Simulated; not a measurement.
The gradient vanishes at this geometry of YF2.

```xyz
3

Y      0.0000     0.0000     0.0000
F      0.0000     0.0000     2.0228
F      0.0000     0.0000    -2.0228
```
Charge 0, spin multiplicity 2.

**Question.** A frequency calculation with PBE/def2-TZVP with def2 ECPs, unrestricted follows. What does it show?

**Answer.** Saddle of order 2, 126i, 126i cm⁻¹. Vibrational wavenumbers (cm⁻¹): 126i, 126i, 546, 561. The lowest imaginary mode moves mainly F2, F3. Stepping along it and relaxing lowers the energy by 10.0 kcal/mol: the bonds are kept, in a shape that is bent, 114° (that point against this one: F–Y 1.97 against 2.02 Å; bond angle smaller by 66°), and the point group is then C2v (minimum). At the final point <S²> = 0.75. Spin–orbit coupling is left out, which matters for heavy atoms. The multiplicity was held at 2; other spin states were not compared, and one may lie lower.
